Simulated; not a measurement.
## What each rung costs, and what it gives

Saddle point of CH5BCl2, singlet (CH₃BCl₂ ([CH3][B]([Cl])[Cl]) + H₂ → BHCl₂ ([Cl][BH][Cl]) + CH₄; bonds formed: B1–H6, C2–H5; bonds broken: B1–C2, H5–H6), PBE0-D4/def2-TZVP structure:

| atom | x (Å) | y (Å) | z (Å) |
| --- | --- | --- | --- |
| B1 | -0.7628 | 0.2133 | -0.1636 |
| C2 | 0.9225 | -0.1583 | 0.0861 |
| Cl3 | -1.2639 | -0.3941 | -1.7782 |
| Cl4 | -1.0591 | 1.9258 | 0.2907 |
| H5 | -0.3079 | -0.5921 | 0.6943 |
| H6 | -1.3893 | -0.5059 | 0.7049 |
| H7 | 1.2707 | 0.5124 | -0.7007 |
| H8 | 1.3543 | 0.1715 | 1.0323 |
| H9 | 1.2356 | -1.1726 | -0.1659 |

Barriers are electronic and count from the start structure reached by relaxing down the imaginary mode.

Basis: as named in each row; cores frozen in the correlated methods. B3LYP uses VWN-RPA correlation. Extrapolation: Hartree–Fock as exp(−7.88 √X), correlation as X^−2.97.

Times are rough, for one single point on 4 threads of a shared host (Intel Xeon).

The estimate by CCSD(T) at an estimated basis limit (MP2 extrapolated from triple and quadruple zeta, plus CCSD(T) − MP2 in triple zeta) is 1.608 eV.

```csv
method,basis,time (s),barrier (eV),method less estimate
HF,STO-3G,under 1,3.272,1.664
PBE-D4,STO-3G,under 1,2.202,0.593
SPW92,def2-SVP,1,0.814,-0.794
B3LYP-D4,6-31G,1,1.775,0.167
PBE-D4,def2-SVP,2,1.232,-0.376
SPW92,def2-TZVPP,2,0.871,-0.737
PBE0-D4,def2-SVP,2,1.305,-0.303
PBE-D4,def2-TZVPP,3,1.299,-0.310
BLYP-D4,def2-TZVPP,3,1.605,-0.004
CCSD(T),def2-SVP,4,1.694,0.086
BHLYP-D4,def2-TZVPP,4,1.752,0.143
B3LYP-D4,def2-TZVPP,4,1.630,0.021
PBE0-D4,def2-TZVPP,5,1.371,-0.237
CAM-B3LYP-D4,def2-TZVPP,5,1.601,-0.008
r2SCAN-D4,def2-TZVPP,6,1.430,-0.178
wB97M-V,def2-SVP,6,1.458,-0.150
r2SCAN0-D4,def2-TZVPP,6,1.470,-0.138
RPA on PBE,def2-TZVPP,6,1.680,0.072
B2PLYP,def2-TZVPP,8,1.657,0.049
PBE-QIDH,def2-TZVPP,8,1.475,-0.133
B97M-V,def2-TZVPP,10,1.540,-0.069
wB97X-V,def2-TZVPP,10,1.564,-0.044
wB97M-V,def2-TZVPP,11,1.569,-0.040
MP2,def2-QZVPP,31,1.548,-0.061
CCSD(T),def2-TZVPP,73,1.642,0.034
```

All methods are single points on the PBE0-D4 structures.

T1 diagnostic: at most 0.011.

Labels in which every atom is bracketed show which atoms are joined, not bond orders.
